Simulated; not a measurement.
Reaction (ligand exchange at the Si–C bond): `C[SiH](I)C=N` + H–F → `C[SiH](F)I` + `C=N`

Gas-phase electronic energies from the program, PBE0-D4/def2-TZVP geometries. CCSD(T)/CBS is the MP2 limit (def2-TZVPP, def2-QZVPP) plus CCSD(T) − MP2 in def2-TZVPP, frozen cores. This one scheme is used for every species. DFT in def2-TZVPP. def2 core potentials past Kr. For I outer-core shells are correlated without core-valence functions, which leaves a few kJ/mol of doubt a bond. One conformer a species, not always the lowest.

`C[SiH](I)C=N`:

Cartesian coordinates in Å:
```
C -0.633 0.428 -1.443
Si 0.763 -0.121 -0.357
I 2.458 1.641 -0.138
C 0.168 -0.483 1.395
N -1.077 -0.407 1.627
H -1.110 1.314 -1.022
H -1.381 -0.366 -1.500
H -0.277 0.658 -2.449
H 1.481 -1.308 -0.890
H 0.904 -0.741 2.172
H -1.296 -0.616 2.604
```

H–F:

Z-matrix (Å, degrees):
```
F
H 1 0.920
```

`C[SiH](F)I`:

Z-matrix (Å, degrees):
```
C
Si 1 1.847
H 1 1.092 2 110.3
H 1 1.092 2 110.7 3 120.0
H 1 1.093 2 109.9 3 -119.8
F 2 1.596 1 109.4 3 179.3
I 2 2.435 1 110.6 3 -62.0
H 2 1.479 1 113.8 3 59.3
```

`C=N`:

```xyz
5

C    -0.090   -0.345   -0.159
N     0.006    0.912   -0.189
H     0.181   -0.974    0.696
H    -0.468   -0.865   -1.042
H     0.371    1.272    0.694
```

Task: Is it downhill or uphill in electronic energy at CCSD(T)/CBS, and by how much? (An estimate is asked.)

Result: The calculation gave: Downhill: ΔE = -138.9 kJ/mol.

Task: What do these levels give: r2SCAN-D4, BHLYP-D4, ωB97X-V, RPA@PBE/def2-TZVPP, HF/def2-TZVPP, MP2/def2-TZVPP? (Estimate.)

Result: The calculation gave: r2SCAN-D4 -146.0, BHLYP-D4 -149.8, ωB97X-V -145.3, RPA@PBE/def2-TZVPP -140.9, HF/def2-TZVPP -167.5, MP2/def2-TZVPP -137.8 kJ/mol.

Largest T1 diagnostic among the species: 0.012.

The D4 term adds +10.6 kJ/mol with B3LYP and +6.1 kJ/mol with PBE0; it sums over pairs of atoms, weighted by their polarisabilities, and B3LYP, whose exchange is more repulsive, gets the larger term. From BLYP to BHLYP (50 % exact exchange), in def2-TZVPP and without D4, ΔE moves by −5.4 kJ/mol. At CCSD(T), def2-SVP lies +3.1 kJ/mol from the extrapolated value and def2-TZVPP −1.2 kJ/mol.

B3LYP here is the variant with VWN-RPA as its local correlation; programs differ in this.

Wall times of runs on species here (2 to 11 atoms): PBE0-D4/def2-TZVPP single point (4 runs), 0.15 to 3.2 s each on 2 to 4 threads; CCSD(T)/def2-SVP single point (4 runs), 0.15 to 7.5 s each on 2 to 4 threads; wB97X-V/def2-TZVPP single point (4 runs), 0.4 to 7.5 s each on 2 to 4 threads; CCSD(T)/def2-QZVPP single point (2 runs), 0.75 to 21 s each on 2 threads; MP2/def2-QZVPP single point (2 runs), 13 to 29 s each on 4 threads; CCSD(T)/def2-TZVPP single point (4 runs), 0.25 s to 3.1 min each on 2 to 4 threads. They ran on Arm Neoverse V1 or Intel Xeon at 2.8 GHz (where recorded). Some hosts were shared, so the times are rough. The program was a development build.
